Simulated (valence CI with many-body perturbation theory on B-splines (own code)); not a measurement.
# Hs LXXXVII: calculated level list

Computed by configuration interaction combined with many-body perturbation theory (CI+MBPT): four valence electrons over a frozen Dirac-Fock core [Ar], radial functions for each j: 7 s, 7 p, 8 d, 6 f, 4 g, 1 h, with the one-electron correlation potential Σ1, the two-electron term Σ2, the three-electron term Σ3, Breit, model QED; selected CI, second order for the rest, scaled by the run's own slope (own B-spline code, finite nucleus).

No measured spectrum was set against this ion. As an estimate, large intervals hold to a few tenths of a per cent, small ones and those within an open d or f shell to about a per cent. Excitations out of the core, of the other parity, are not computed and may begin above about 405 eV (a cautious bound); beyond it only levels of the ground parity were kept, without lifetimes. Only levels of the ground parity were solved; by the run's estimate the other parity begins above the list, which can be wrong where configurations are misplaced.

Levels 1 to 5 of 5, with energies above the lowest level, (3d3/2^4) J=0. "Leading %" is the weight of the configuration and term that name the level; weights of strongly mixed levels are sums over their largest components and can fall short. In the jj column 3d3/2^4 stands for four electrons in 3d with j = 3/2.

| No. | Configuration | Term | J | E (× 10³ cm⁻¹) | Leading % | g | Leading jj |
| --- | --- | --- | --- | --- | --- | --- | --- |
| 1 | 3d4 | 3P | 0 | 0.00 | 62 |  | 3d3/2^4 (100 %) |
| 2 | 3d4 | 5D | 1 | 3326.4 | 50 | 1.475 | 3d3/2^3 3d5/2 (100 %) |
| 3 | 3d4 | 1G | 4 | 3448.8 | 28 | 1.026 | 3d3/2^3 3d5/2 (100 %) |
| 4 | 3d4 | 1D | 2 | 3532.0 | 23 | 1.142 | 3d3/2^3 3d5/2 (100 %) |
| 5 | 3d4 | 3F | 3 | 3567.3 | 33 | 1.062 | 3d3/2^3 3d5/2 (100 %) |

The ionisation energy to 3d3 2D_3/2 of the next ion comes out as 12906 eV (NIST: 12910 ± 240 eV (theoretical)). All 5 levels together are meant to be complete up to 3269.4 × 10³ cm⁻¹.

Cost: the calculation behind this took 18 s on one thread of Intel Xeon at 2.3 GHz. The host was shared with other jobs.
